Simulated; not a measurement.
Results of a calculation; reference values are marked as such.
Species: Nd V. Configuration: [Kr] 4d10 4f4 5s2 5p4 (not the ground configuration).

Code: a radial shooting solver on a logarithmic mesh with Libxc functionals. Model: Dirac Kohn-Sham, BLYP, spin-unpolarised, spherical densities, finite nucleus; open shells fill j = l - 1/2 first; Fermi nuclear charge, rms radius 4.9123 fm.

Energy parts (eV):
part                      energy
total                 -261941.82
kinetic                282478.07
electron-nucleus      -637768.24
Hartree                 99408.49
exchange-correlation    -6060.14

Orbitals (lengths in bohr, moments of r in powers of bohr; r(max) is where P^2 peaks):
| orbital | occ. | eigenvalue (eV) | r(max) | <r^2> |
|---|---|---|---|---|
| 1s1/2 | 2 | -43403.70 | 0.01510 | 0.0007599 |
| 2s1/2 | 2 | -7050.825 | 0.08565 | 0.01197 |
| 2p1/2 | 2 | -6673.615 | 0.06507 | 0.008748 |
| 2p3/2 | 4 | -6153.295 | 0.07052 | 0.009999 |
| 3s1/2 | 2 | -1560.104 | 0.2440 | 0.08096 |
| 3p1/2 | 2 | -1398.874 | 0.2308 | 0.07596 |
| 3p3/2 | 4 | -1295.010 | 0.2425 | 0.08333 |
| 3d3/2 | 4 | -1013.959 | 0.1940 | 0.06757 |
| 3d5/2 | 6 | -991.4982 | 0.1973 | 0.06965 |
| 4s1/2 | 2 | -341.6553 | 0.5655 | 0.4168 |
| 4p1/2 | 2 | -280.8273 | 0.5730 | 0.4432 |
| 4p3/2 | 4 | -258.3144 | 0.5981 | 0.4842 |
| 4d3/2 | 4 | -158.3136 | 0.6142 | 0.5715 |
| 4d5/2 | 6 | -154.3392 | 0.6225 | 0.5879 |
| 4f5/2 | 4 | -40.8432 | 0.6582 | 1.254 |
| 4f7/2 | 0 | -40.4038 | 0.6632 | 1.279 |
| 5s1/2 | 2 | -78.6720 | 1.307 | 2.298 |
| 5p1/2 | 2 | -61.5980 | 1.418 | 2.811 |
| 5p3/2 | 2 | -58.1290 | 1.483 | 3.068 |
| 5d3/2 | 0 | -34.6869 | 1.867 | 5.226 |
| 5d5/2 | 0 | -34.2786 | 1.891 | 5.350 |
| 6s1/2 | 0 | -29.9449 | 2.939 | 10.47 |
| 6p1/2 | 0 | -24.8902 | 3.280 | 13.02 |
| 6p3/2 | 0 | -24.0393 | 3.390 | 13.83 |

The highest occupied level is 4f5/2 at -40.843 eV. The electron density at the nucleus is 4.538e+05 e/bohr^3.

Time and hardware: the calculation behind this took 0.22 s of wall time on one thread (processor not recorded).
